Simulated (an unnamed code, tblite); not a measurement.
Removing an electron: MgMe(SeMe) (C₂H₆MgSe). The state is a singlet with charge 0. Geometry: PBE0-D4/def2-SVP. The unnamed code, gas phase; energy differences of separate SCF runs; the oxidised species was run as a doublet alone.

```xyz
10

Mg   -0.2849    0.7508    0.5510
C    -2.3461    0.9277    0.8349
H    -2.7318    0.1647    1.5322
H    -2.9019    0.8156   -0.1116
H    -2.6135    1.9136    1.2523
Se    2.1284    0.5557    0.2285
C     2.1605   -1.0540   -0.9096
H     1.7077   -1.9176   -0.4056
H     3.2180   -1.2795   -1.1000
H     1.6635   -0.8769   -1.8721
```

The xTB rows come from tblite. HOMO above LUMO, or a gap near zero within one spin, warns that the state may not be the lowest or that an electron is smeared out.

Q: Estimate orbital energies and vertical ionisation energies at: GFN1-xTB; GFN2-xTB; PBE-D4/def2-TZVP; r2SCAN-D4/def2-TZVP; PBE0-D4/def2-TZVP.

A: 
```csv
level,−HOMO (eV),vertical IE (eV),−LUMO (eV),HOMO–LUMO gap (eV),remarks
GFN1-xTB,10.04,13.18,6.77,3.27,–
GFN2-xTB,9.58,12.06,7.14,2.44,–
PBE-D4/def2-TZVP,5.04,8.03,1.59,3.46,gap within one spin near zero (+1 doublet)
r2SCAN-D4/def2-TZVP,5.28,8.12,1.20,4.08,gap within one spin near zero (+1 doublet)
PBE0-D4/def2-TZVP,6.13,8.21,0.92,5.20,–
```

  Raw xTB energy differences between charge states are shifted by several eV; the methods need an empirical correction for them.

Cost (inputs of 10 atoms), wall time on Arm Neoverse V2: r2SCAN-D4/def2-TZVP single point in the unnamed code (2 runs), 3 to 8.5 s each on 4 threads. The times give a sense of scale. The hosts were shared, and the unnamed code was a development build.
